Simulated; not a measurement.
Consider the ligand exchange at a B–C bond: `N=CB(O)Cl` + NH₃ → `NB(O)Cl` + `C=N`.

Gas-phase electronic energies from the program, PBE0-D4/def2-TZVP geometries. CCSD(T)/CBS is the MP2 limit (def2-TZVPP, def2-QZVPP) plus CCSD(T) − MP2 in def2-TZVPP, frozen cores. This one scheme is used for every species. Functionals use def2-TZVPP. Each species was taken in one conformer, which may not be the lowest.

`N=CB(O)Cl`:

Cartesian coordinates in Å:
```
N -0.442 -1.440 1.249
C 0.337 -0.845 0.441
B 0.021 0.475 -0.351
O 0.953 0.984 -1.171
Cl -1.550 1.268 -0.153
H -1.330 -0.933 1.320
H 1.321 -1.300 0.286
H 0.690 1.792 -1.622
```

NH₃:

Cartesian coordinates in Å:
```
N -0.120 -0.255 0.008
H 0.891 -0.313 0.036
H -0.365 0.249 -0.835
H -0.406 0.320 0.791
```

`NB(O)Cl`:

Cartesian coordinates in Å:
```
N 0.354 -0.479 -0.932
B -0.149 0.204 0.173
O 0.142 -0.209 1.437
Cl -1.186 1.637 -0.083
H 0.161 -0.204 -1.877
H 0.940 -1.289 -0.830
H -0.261 0.340 2.112
```

`C=N`:

Cartesian coordinates in Å:
```
C -0.181 -0.304 0.164
N 0.268 0.330 -0.829
H -0.114 0.031 1.205
H -0.678 -1.262 -0.004
H 0.706 1.204 -0.536
```

CCSD(T)/CBS gives -22.9 kcal/mol.

(1) Another level gave -22.2 kcal/mol. Which?
A. r2SCAN/def2-TZVPP
B. HF/def2-TZVPP
C. RPA@PBE/def2-TZVPP
D. CAM-B3LYP/def2-TZVPP

Largest T1 diagnostic among the species: 0.013.

Results:

(1) C. RPA@PBE/def2-TZVPP -22.2, r2SCAN -23.6, CAM-B3LYP -25.2, HF/def2-TZVPP -27.2 kcal/mol.

In def2-TZVPP, CCSD(T) changes the Hartree–Fock value by +4.2 kcal/mol (the triples alone add +0.8 kcal/mol) and MP2 changes it by +3.8 kcal/mol. From BLYP to BHLYP (50 % exact exchange), in def2-TZVPP and without D4, ΔE moves by −2.3 kcal/mol.

CCSD(T)/CBS has its own doubt, a few kJ/mol and more with outer-core shells, so smaller differences from it don't rank the levels.

Wall-clock times of runs on species here (4 to 8 atoms): PBE0-D4/def2-TZVPP single point (4 runs), 0.46 to 2 s each; MP2/def2-QZVPP single point (2 runs), 13 to 14 s each; CCSD(T)/def2-TZVPP single point (4 runs), 1.6 to 61 s each; PBE0-D4/def2-TZVP vibrational analysis (4 runs), 7.5 to 81 s each. They ran on 2 to 4 threads of AMD EPYC 7R13 (where recorded). Some hosts were shared with other jobs. The program was a development build.
